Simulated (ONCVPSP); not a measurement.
# U (Z = 92): ONCV pseudisation with PBE, scalar-relativistic reference atom.

- Element: U
- Generator: ONCVPSP 4.0.1
- Type: optimised norm-conserving Vanderbilt (ONCV)
- Functional: PBE
- Relativity: scalar-relativistic
- Frozen core: [Rn]
- Valence charge: 6
- Reference configuration: 5f4 7s2
- Partial waves: 7s: rc 3.65 bohr, ncon 5, nbas 8, qcut 2 1/bohr, 2 projectors, debl 3 Ha; p scattering state at 0.23 Ha: rc 3.95 bohr, ncon 4, nbas 7, qcut 1.8 1/bohr, 2 projectors, debl 2.5 Ha; d scattering state at 0.07 Ha: rc 3.85 bohr, ncon 4, nbas 8, qcut 2.2 1/bohr, 2 projectors, debl 1.5 Ha; 5f: rc 1.70 bohr, ncon 4, nbas 9, qcut 11.8 1/bohr, 1 projector
- Local potential: polynomial inside 1.30 bohr (lpopt 5, dvloc0 2 Ha)
- Core correction: none

All-electron outer shells of the reference configuration (PBE, scalar-relativistic, ld1.x):

```json
{"shell": "7s", "level (eV)": "-3.82", "outermost node (bohr)": "1.77", "outermost maximum (bohr)": "3.59"}
{"shell": "5f", "level (eV)": "-0.81", "outermost node (bohr)": "0.44", "outermost maximum (bohr)": "1.08"}
```

Q: Does this generation succeed?

A: No. ONCVPSP 4.0.1 stopped with "ERROR pspot: first pseudo wave function has node, program will stop": the optimised pseudo-wave of the first projector has a node, so the radial equation cannot be inverted for a potential. It happened in the s channel.

Cost: the ONCVPSP run behind this lasted 0.59 s of wall time on one thread (processor not recorded).
